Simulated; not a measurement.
Species: Se+. Configuration: [Ar] 3d10 4s2 4p3. Method: scalar-relativistic Kohn-Sham, BLYP, spin-unpolarised, spherical densities, point nucleus; computed with a radial shooting solver on a logarithmic mesh with Libxc functionals.

Local quantities along the radius. ELF = 1/(1 + alpha^2) is the electron localisation function; alpha = (tau - tau_W)/tau_unif compares the Pauli kinetic energy density with that of the uniform gas; r v_xc is r times the local exchange-correlation potential (hartree bohr). tau is taken from the large components.

r (bohr),ELF,alpha,r v_xc
0.002213,1.000,0.01920,-0.1085
0.002882,1.000,0.01988,-0.1257
0.003783,1.000,0.02118,-0.1484
0.004966,0.999,0.02333,-0.1771
0.006466,0.999,0.02663,-0.2113
0.008487,0.999,0.03207,-0.2534
0.01114,0.998,0.04116,-0.3021
0.01451,0.997,0.05663,-0.3544
0.01904,0.992,0.08697,-0.4102
0.02499,0.978,0.1512,-0.4623
0.03254,0.920,0.2946,-0.5028
0.04271,0.707,0.6437,-0.5293
0.05607,0.382,1.272,-0.5450
0.07301,0.301,1.522,-0.5775
0.09583,0.508,0.9851,-0.6911
0.1258,0.748,0.5803,-0.8197
0.1638,0.779,0.5324,-0.8778
0.215,0.518,0.9639,-0.8545
0.2822,0.242,1.769,-0.8165
0.3674,0.461,1.080,-0.9662
0.4823,0.746,0.5841,-1.132
0.633,0.754,0.5711,-1.132
0.8309,0.518,0.9637,-0.9945
1.082,0.216,1.904,-0.8499
1.42,0.326,1.437,-0.8208
1.864,0.700,0.6552,-0.8395
2.427,0.714,0.6326,-0.7573
3.186,0.440,1.128,-0.6145
4.182,0.105,2.919,-0.4875
5.445,0.009,10.72,-0.3044
7.148,0.000,69.82,-0.1826

On this mesh the ELF has minima near r = 0.073, 0.28, 1.2 bohr, which separate the shells, and maxima near 0.14 (0.79), 0.55 (0.78), 2.1 (0.75).

Run time: the calculation behind this took 0.11 s on one thread of Arm Neoverse V2. The host was shared with other jobs.
